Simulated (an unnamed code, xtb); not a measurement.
## Two structures of CH3FMgSn

Structure I: a singlet given by its coordinates. Structure II: a singlet given by its coordinates. Both are isolated molecules in the gas phase, relaxed with B3LYP-D3(BJ)/def2-SVP.

I (Å):

```xyz
7

C    -0.3007   -0.5418   -1.2789
F     0.1133   -1.8665    1.1079
Mg    0.4201    0.0228    0.7699
Sn   -1.3145   -2.2053   -0.5055
H    -0.7451    0.0576   -2.0847
H     0.7783   -0.7125   -1.4861
H     1.0961    1.2216    1.7670
```

Close contacts (Å): C1–Mg3 2.24, C1–Sn4 2.10, F2–Mg3 1.94, F2–Sn4 2.18, Mg3–Sn4 3.10, C1–H5 1.10, C1–H6 1.11, Mg3–H6 2.40, Mg3–H7 1.70.

II (Å):

```
atom    x (Å)    y (Å)    z (Å)
   C   0.1074  -1.2739   0.0843
   F  -1.2429   0.2792  -3.1734
  Mg  -0.6133  -0.4187  -1.6796
  Sn   1.6890  -0.0970   0.9986
   H   0.4207  -2.3042  -0.1550
   H  -0.8192  -1.2822   0.6892
   H   0.5068   1.1460   1.5576
```

Close contacts (Å): C1–Mg3 2.09, C1–Sn4 2.17, F2–Mg3 1.76, Mg3–Sn4 3.55, C1–H5 1.10, C1–H6 1.11, Sn4–H7 1.80.

Task: Estimate E(II) − E(I) at the level CCSD(T)/def2-TZVP.

Result: Too close to call at this level: CCSD(T)/def2-TZVP gives E(II) − E(I) = −0.011 eV.

How the difference moves with the method:

```tsv
level	geometry	E(II) − E(I) (eV)	departure from the last row (eV)	job, with rough time for the two
B3LYP-D3(BJ)/def2-SVP	B3LYP-D3(BJ)/def2-SVP	+0.069	+0.080	optimisation, 53 s
HF/def2-TZVP	B3LYP-D3(BJ)/def2-SVP	−0.064	−0.053	part of the CCSD(T) run
MP2/def2-TZVP	B3LYP-D3(BJ)/def2-SVP	−0.035	−0.024	part of the CCSD(T) run
CCSD(T)/def2-TZVP	B3LYP-D3(BJ)/def2-SVP	−0.011		single point, 3.1 min
```

The largest departure from CCSD(T)/def2-TZVP is that of B3LYP-D3(BJ)/def2-SVP, 0.080 eV. Levels run at GFN2-xTB geometries aren't shown.

With harmonic frequencies from B3LYP-D3(BJ)/def2-SVP (ideal gas, rigid rotor, one conformer each, 298.15 K, 1 atm): on the last row, ΔE + ΔZPE = +0.009, ΔH = +0.019, ΔG = −0.046 eV.

The correlated steps freeze 7 core orbitals; the filled d shell of Sn is correlated; the last core shell of Mg is correlated, in a basis made for valence electrons. Atoms past krypton carry core potentials in the def2 sets and no spin–orbit term is included. Codes used: unnamed code; the last row on 2 threads of Arm Neoverse V1 on a shared host.
